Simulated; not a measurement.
Reactions of `[CH3][SnH]([NH2])[F]`.

Gas-phase electronic energies from the program, PBE0-D4/def2-TZVP geometries. CBS: MP2 limit from def2 TZ/QZ plus the TZ coupled-cluster correction, frozen cores. This one scheme is used for every species. def2 core potentials past Kr. For Ga, Sn outer-core shells are correlated without core-valence functions, which leaves a few kJ/mol of doubt a bond. Scalar relativity is left out up to krypton. One conformer a species, not always the lowest.

Order these by ΔE at CCSD(T)/CBS, lowest first. (Estimate.)
A. `[CH3][SnH]([NH2])[F]` + `CO[Si]O` → `CO[Si]OC` + `[NH2][SnH2][F]`
B. `[CH3][SnH]([NH2])[F]` + `[NH2][Ga]([Cl])[Cl]` → `C[NH][Ga]([Cl])[Cl]` + `[NH2][SnH2][F]`
C. `[CH3][SnH]([NH2])[F]` + CH₃SH → `C[S][SnH]([CH3])[F]` + NH₃

C (-0.67 eV), B (+0.78 eV), A (+1.09 eV).

Largest T1 diagnostic: 0.014, for `CO[Si]O`.

Wall-clock times of runs on species here: PBE0-D4/def2-TZVP vibrational analysis (8 runs), 7.5 s to 2.8 min each. They ran on 2 to 4 threads of various AMD EPYC, Arm Neoverse and Intel Xeon processors (where recorded), plus one NVIDIA H100 GPU for one of the runs. Some shared hosts and GPUs; development build.
